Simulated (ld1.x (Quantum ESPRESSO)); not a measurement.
**Cm: TM pseudisation with PBEsol, non-relativistic reference atom.**

ld1.x (Quantum ESPRESSO) 7.5 was run on this input:

```
&input
   title='Cm', zed=96., rel=0, dft='PBESOL', iswitch=3,
   config='[Rn] 5f7 6d1 7s2 7p0',
   nld=4, rlderiv=3.05, eminld=-5.0, emaxld=5.0, deld=0.02
 /
 &inputp
   pseudotype=2, tm=.true., lloc=-2, rcloc=1.75,
   nlcc=.false.,
   file_pseudopw='Cm.UPF', file_wfcaegen='ae.wfc', file_wfcncgen='nc.wfc', file_beta='beta', file_chi='chi'
 /
4
6S  1  0   2.00   0.00  2.05  2.05  0.0
6P  2  1   6.00   0.00  2.15  2.15  0.0
6D  3  2   1.00   0.00  2.80  2.80  0.0
5F  4  3   7.00   0.00  1.35  1.35  0.0
 &test
   configts(1)='5f7 6s2 6p6 6d1 7s2 7p0'
 /
```

Command:

```bash
ld1.x < Cm.in > Cm.out
```

Resulting log (shortened: banner, matrices, multipoles, cross overlaps and the repeated all-electron block are left out):

```
Program LD1 v.7.5
     --------------------------- All-electron run ----------------------------

     Cm

     atomic number is 96.00
     dft =PBESOL   lsd =0 sic =0 latt =0  beta=0.20 tr2=1.0E-14
     Exchange-correlation= PBESOL
                           (   1   4  10   8   0   0   0)
     mesh =1295 r(mesh) = 100.54967 a.u. xmin = -7.00 dx = 0.01250
     1 Ry =  13.60569312 eV

     n l     nl                  e(Ry)          e(Ha)          e(eV)
     1 0     1S 1( 2.00)     -8064.3568     -4032.1784   -109721.1640
     2 0     2S 1( 2.00)     -1411.0348      -705.5174    -19198.1068
     2 1     2P 1( 6.00)     -1367.3043      -683.6521    -18603.1223
     3 0     3S 1( 2.00)      -360.6582      -180.3291     -4907.0052
     3 1     3P 1( 6.00)      -339.0446      -169.5223     -4612.9368
     4 0     4S 1( 2.00)       -93.0535       -46.5267     -1266.0568
     4 1     4P 1( 6.00)       -82.9235       -41.4617     -1128.2313
     3 2     3D 1(10.00)      -298.6246      -149.3123     -4062.9944
     5 0     5S 1( 2.00)       -20.4506       -10.2253      -278.2444
     5 1     5P 1( 6.00)       -16.4154        -8.2077      -223.3436
     4 2     4D 1(10.00)       -63.9840       -31.9920      -870.5469
     6 0     6S 1( 2.00)        -2.9100        -1.4550       -39.5929
     5 2     5D 1(10.00)        -9.2997        -4.6499      -126.5293
     4 3     4F 1(14.00)       -37.6129       -18.8065      -511.7497
     6 1     6P 1( 6.00)        -1.7868        -0.8934       -24.3113
     5 3     5F 1( 7.00)        -1.0921        -0.5460       -14.8587
     6 2     6D 1( 1.00)        -0.2711        -0.1355        -3.6885
     7 0     7S 1( 2.00)        -0.2632        -0.1316        -3.5810
     7 1     7P 1( 0.00)        -0.1046        -0.0523        -1.4225

     final scf error:  6.6E-15 reached in  72 iterations

     Etot =  -56782.889929 Ry,  -28391.444965 Ha, -772570.575011 eV

     Ekin =   56770.895065 Ry,   28385.447532 Ha,  772407.376571 eV
     Encl = -134705.516393 Ry,  -67352.758197 Ha,-1832761.918024 eV
     Eh   =   22073.931693 Ry,   11036.965847 Ha,  300331.140639 eV
     Exc  =    -922.200294 Ry,    -461.100147 Ha,  -12547.174197 eV

     normalization and overlap integrals

     s(1S/1S) =  1.000000  <r> =   0.0157  <r2> =    0.0003  r(max) =   0.0104
     s(2S/2S) =  1.000000  <r> =   0.0658  <r2> =    0.0051  r(max) =   0.0563
     s(2P/2P) =  1.000000  <r> =   0.0555  <r2> =    0.0037  r(max) =   0.0439
     s(3S/3S) =  1.000000  <r> =   0.1633  <r2> =    0.0304  r(max) =   0.1531
     s(3P/3P) =  1.000000  <r> =   0.1547  <r2> =    0.0276  r(max) =   0.1420
     s(4S/4S) =  1.000000  <r> =   0.3459  <r2> =    0.1344  r(max) =   0.3323
     s(4P/4P) =  1.000000  <r> =   0.3445  <r2> =    0.1343  r(max) =   0.3281
     s(3D/3D) =  1.000000  <r> =   0.1338  <r2> =    0.0208  r(max) =   0.1106
     s(5S/5S) =  1.000000  <r> =   0.7049  <r2> =    0.5545  r(max) =   0.6691
     s(5P/5P) =  1.000000  <r> =   0.7320  <r2> =    0.6005  r(max) =   0.6860
     s(4D/4D) =  1.000000  <r> =   0.3390  <r2> =    0.1318  r(max) =   0.3121
     s(6S/6S) =  1.000000  <r> =   1.5801  <r2> =    2.7884  r(max) =   1.4343
     s(5D/5D) =  1.000000  <r> =   0.8048  <r2> =    0.7344  r(max) =   0.7303
     s(4F/4F) =  1.000000  <r> =   0.3225  <r2> =    0.1208  r(max) =   0.2620
     s(6P/6P) =  1.000000  <r> =   1.7783  <r2> =    3.5600  r(max) =   1.5654
     s(5F/5F) =  1.000000  <r> =   1.1188  <r2> =    1.5069  r(max) =   0.8699
     s(6D/6D) =  1.000000  <r> =   2.8385  <r2> =    9.6304  r(max) =   2.1131
     s(7S/7S) =  1.000000  <r> =   4.4952  <r2> =   22.7831  r(max) =   3.8987
     s(7P/7P) =  1.000000  <r> =   5.8437  <r2> =   38.9993  r(max) =   4.8825

     ------------------------ End of All-electron run ------------------------

     --------------------- Generating NC pseudopotential ---------------------

      Generating local potential from pseudized AE potential:
      Matching radius rcloc =   1.7500
      Enforcing V''(0)=0 (lloc=-2)

      Local pseudo, rcloc= 1.752 Estimated cut-off energy=    10.39 Ry

      Wfc   6S  rcut= 2.035  Using Troullier-Martins method

      Wfc   6P  rcut= 2.140  Using Troullier-Martins method

      Wfc   6D  rcut= 2.817  Using Troullier-Martins method

      Wfc   5F  rcut= 1.364  Using Troullier-Martins method

     ------------------- End of pseudopotential generation -------------------

     Computing logarithmic derivative in   3.05543
     Message from routine run_pseudo:
     Warning: convergence not achieved
     Computing logarithmic derivative in   3.05543
     Computing the partial wave expansion
     R is outside the sphere for l=    0 j= 0.00
     R is outside the sphere for l=    1 j= 0.00
     R is outside the sphere for l=    2 j= 0.00
     R is outside the sphere for l=    3 j= 0.00

     ---------------------- Testing the pseudopotential ----------------------

     Cm

     atomic number is 96.00   valence charge is 18.00
     dft =PBESOL   lsd =0 sic =0 latt =0  beta=0.20 tr2=1.0E-14
     mesh =1295 r(mesh) = 100.54967 xmin = -7.00 dx = 0.01250

     n l     nl             e AE (Ry)        e PS (Ry)    De AE-PS (Ry)
     4 3     5F   1( 7.00)       -1.09210       -1.09210       -0.00000
     1 0     6S   1( 2.00)       -2.91003       -2.91003        0.00000
     2 1     6P   1( 6.00)       -1.78685       -1.78685        0.00000
     3 2     6D   1( 1.00)       -0.27110       -0.27110        0.00000
     2 0     7S   1( 2.00)       -0.26320       -0.27879        0.01559  !
     3 1     7P   1( 0.00)       -0.10455       -0.10634        0.00179

     eps = 1.9E-11  iter =201

     Etot =  -56782.889929 Ry,  -28391.444965 Ha, -772570.575011 eV
     Etotps =  -188.942645 Ry,     -94.471323 Ha,   -2570.695647 eV

     Ekin =     135.270196 Ry,      67.635098 Ha,    1840.444778 eV
     Encl =    -411.953647 Ry,    -205.976823 Ha,   -5604.914896 eV
     Ehrt =     169.854154 Ry,      84.927077 Ha,    2310.983495 eV
     Ecxc =     -19.232774 Ry,      -9.616387 Ha,    -261.675215 eV
     Epseu=     -62.880575 Ry,     -31.440288 Ha,    -855.533809 eV

     ---------------------- End of pseudopotential test ----------------------
```

Generation and configuration tests took about 18 s on one core of a shared server CPU.

Transferability test of the new file with ld1.x, input:

```
&input
   title='Cm', zed=96., rel=0, dft='PBESOL', iswitch=2,
   config='[Rn] 5f7 6d1 7s2 7p0'
 /
 &test
   file_pseudo='Cm.UPF', nconf=8,
   configts(1)='5f7 6s2 6p6 6d1 7s2 7p0',
   configts(2)='5f7 6s2 6p6 6d1 7s1 7p0',
   configts(3)='5f7 6s2 6p6 6d1 7s0 7p0',
   configts(4)='5f7 6s2 6p6 6d0 7s0 7p0',
   configts(5)='5f6 6s2 6p6 6d2 7s2 7p0',
   configts(6)='5f7 6s2 6p6 6d1.5 7s1.5 7p0',
   configts(7)='5f7 6s2 6p6 6d0 7s2 7p0',
   configts(8)='5f6 6s2 6p6 6d2 7s1 7p0'
 /
```

```bash
ld1.x < Cm.test.in > Cm.test.out
```

Pseudopotential blocks of its output, shortened (energy terms left out; the distinct warnings before each block abridged to one line each):

```
     Warning: convergence not achieved
     ---------------------- Testing the pseudopotential ----------------------

     n l     nl             e AE (Ry)        e PS (Ry)    De AE-PS (Ry)
     4 3     5F   1( 7.00)       -1.09210       -1.09210       -0.00000
     1 0     6S   1( 2.00)       -2.91003       -2.91003        0.00000
     2 1     6P   1( 6.00)       -1.78685       -1.78685        0.00000
     3 2     6D   1( 1.00)       -0.27110       -0.27110        0.00000
     2 0     7S   1( 2.00)       -0.26320       -0.27879        0.01559  !
     3 1     7P   1( 0.00)       -0.10455       -0.10634        0.00179

     eps = 1.1E-12  iter =201

     Etot =  -56782.889929 Ry,  -28391.444965 Ha, -772570.575011 eV
     Etotps =  -188.942645 Ry,     -94.471323 Ha,   -2570.695647 eV

     ---------------------- End of pseudopotential test ----------------------

          Warning: convergence not achieved
     ---------------------- Testing the pseudopotential ----------------------

     n l     nl             e AE (Ry)        e PS (Ry)    De AE-PS (Ry)
     4 3     5F   1( 7.00)       -1.51783       -1.53462        0.01679  !
     1 0     6S   1( 2.00)       -3.33526       -3.34909        0.01383  !
     2 1     6P   1( 6.00)       -2.21106       -2.22394        0.01288  !
     3 2     6D   1( 1.00)       -0.67163       -0.68113        0.00951  !
     2 0     7S   1( 1.00)       -0.60018       -0.62779        0.02762  !
     3 1     7P   1( 0.00)       -0.40125       -0.40816        0.00690  !

     eps = 9.8E-11  iter =201

     Etot =  -56782.460909 Ry,  -28391.230454 Ha, -772564.737891 eV
     Etotps =  -188.492484 Ry,     -94.246242 Ha,   -2564.570898 eV
     dEtot_ae =       0.429020 Ry
     dEtot_ps =       0.450161 Ry,   Delta E=      -0.021140 Ry

     ---------------------- End of pseudopotential test ----------------------

          Warning: convergence not achieved
     ---------------------- Testing the pseudopotential ----------------------

     n l     nl             e AE (Ry)        e PS (Ry)    De AE-PS (Ry)
     4 3     5F   1( 7.00)       -2.01139       -2.05880        0.04741  !
     1 0     6S   1( 2.00)       -3.82727       -3.86466        0.03739  !
     2 1     6P   1( 6.00)       -2.69986       -2.73395        0.03409  !
     3 2     6D   1( 1.00)       -1.12449       -1.14980        0.02531  !
     2 0     7S   1( 0.00)       -0.96200       -1.01221        0.05021  !
     3 1     7P   1( 0.00)       -0.72207       -0.74124        0.01917  !

     eps = 7.1E-11  iter =201

     Etot =  -56781.682163 Ry,  -28390.841082 Ha, -772554.142521 eV
     Etotps =  -187.676050 Ry,     -93.838025 Ha,   -2553.462740 eV
     dEtot_ae =       1.207766 Ry
     dEtot_ps =       1.266595 Ry,   Delta E=      -0.058830 Ry

     ---------------------- End of pseudopotential test ----------------------

          Warning: convergence not achieved
     ---------------------- Testing the pseudopotential ----------------------

     n l     nl             e AE (Ry)        e PS (Ry)    De AE-PS (Ry)
     4 3     5F   1( 7.00)       -2.78042       -2.82809        0.04767  !
     1 0     6S   1( 2.00)       -4.58184       -4.62296        0.04112  !
     2 1     6P   1( 6.00)       -3.43635       -3.47485        0.03850  !
     3 2     6D   1( 0.00)       -1.77909       -1.80985        0.03076  !
     2 0     7S   1( 0.00)       -1.46060       -1.53730        0.07670  !
     3 1     7P   1( 0.00)       -1.16455       -1.19242        0.02787  !

     eps = 5.4E-10  iter =201

     Etot =  -56780.235683 Ry,  -28390.117842 Ha, -772534.462157 eV
     Etotps =  -186.201586 Ry,     -93.100793 Ha,   -2533.401633 eV
     dEtot_ae =       2.654246 Ry
     dEtot_ps =       2.741060 Ry,   Delta E=      -0.086814 Ry

     ---------------------- End of pseudopotential test ----------------------

          Warning: convergence not achieved
     ---------------------- Testing the pseudopotential ----------------------

     n l     nl             e AE (Ry)        e PS (Ry)    De AE-PS (Ry)
     4 3     5F   1( 6.00)       -1.42705       -1.40067       -0.02637  !
     1 0     6S   1( 2.00)       -3.11197       -3.09199       -0.01997  !
     2 1     6P   1( 6.00)       -1.95337       -1.93066       -0.02270  !
     3 2     6D   1( 2.00)       -0.34482       -0.32796       -0.01686  !
     2 0     7S   1( 2.00)       -0.27814       -0.30023        0.02209  !
     3 1     7P   1( 0.00)       -0.10724       -0.10525       -0.00199

     eps = 2.7E-10  iter =201

     Etot =  -56781.938935 Ry,  -28390.969467 Ha, -772557.636072 eV
     Etotps =  -187.995243 Ry,     -93.997621 Ha,   -2557.805581 eV
     dEtot_ae =       0.950994 Ry
     dEtot_ps =       0.947402 Ry,   Delta E=       0.003592 Ry

     ---------------------- End of pseudopotential test ----------------------

          Warning: convergence not achieved
     Warning: n=1, l=0 expected 0 nodes, found *
     Warning: n=2, l=0 expected 1 nodes, found *
     Warning: n=2, l=1 expected 0 nodes, found *
     ---------------------- Testing the pseudopotential ----------------------

     n l     nl             e AE (Ry)        e PS (Ry)    De AE-PS (Ry)
     4 3     5F   1( 7.00)     -932.39158     -932.39158        0.00000
     1 0     6S   1( 2.00)      469.09012      469.09012        0.00000
     2 1     6P   1( 6.00)      469.09012      469.09012        0.00000
     3 2     6D   1( 1.50)       -0.00171       -0.00171        0.00000
     2 0     7S   1( 1.50)      469.09012      469.09012        0.00000
     3 1     7P   1( 0.00)      469.09012      469.09012        0.00000

     eps =     NaN  iter =201

     Etot =*************** Ry,*************** Ha,*************** eV
     Etotps = -2070.387475 Ry,   -1035.193737 Ha,  -28169.056627 eV
     dEtot_ae =*************** Ry
     dEtot_ps =   -1881.444830 Ry,   Delta E=*************** Ry

     ---------------------- End of pseudopotential test ----------------------

          Warning: convergence not achieved
     ---------------------- Testing the pseudopotential ----------------------

     n l     nl             e AE (Ry)        e PS (Ry)    De AE-PS (Ry)
     4 3     5F   1( 7.00)       -1.70554       -1.68706       -0.01848  !
     1 0     6S   1( 2.00)       -3.51557       -3.50643       -0.00913  !
     2 1     6P   1( 6.00)       -2.38027       -2.37366       -0.00661  !
     3 2     6D   1( 0.00)       -0.79625       -0.79379       -0.00245
     2 0     7S   1( 2.00)       -0.67500       -0.69901        0.02402  !
     3 1     7P   1( 0.00)       -0.45885       -0.46124        0.00239

     eps = 5.6E-10  iter =201

     Etot =  -56782.365249 Ry,  -28391.182624 Ha, -772563.436372 eV
     Etotps =  -188.418879 Ry,     -94.209440 Ha,   -2563.569447 eV
     dEtot_ae =       0.524680 Ry
     dEtot_ps =       0.523766 Ry,   Delta E=       0.000914 Ry

     ---------------------- End of pseudopotential test ----------------------

          Warning: convergence not achieved
     ---------------------- Testing the pseudopotential ----------------------

     n l     nl             e AE (Ry)        e PS (Ry)    De AE-PS (Ry)
     4 3     5F   1( 6.00)       -1.86197       -1.86225        0.00028
     1 0     6S   1( 2.00)       -3.54655       -3.54742        0.00087
     2 1     6P   1( 6.00)       -2.38739       -2.38392       -0.00347
     3 2     6D   1( 2.00)       -0.76086       -0.75771       -0.00316
     2 0     7S   1( 1.00)       -0.62904       -0.67065        0.04160  !
     3 1     7P   1( 0.00)       -0.41689       -0.42214        0.00525  !

     eps = 1.2E-11  iter =201

     Etot =  -56781.488126 Ry,  -28390.744063 Ha, -772551.502514 eV
     Etotps =  -187.513423 Ry,     -93.756712 Ha,   -2551.250091 eV
     dEtot_ae =       1.401803 Ry
     dEtot_ps =       1.429222 Ry,   Delta E=      -0.027419 Ry

     ---------------------- End of pseudopotential test ----------------------
```
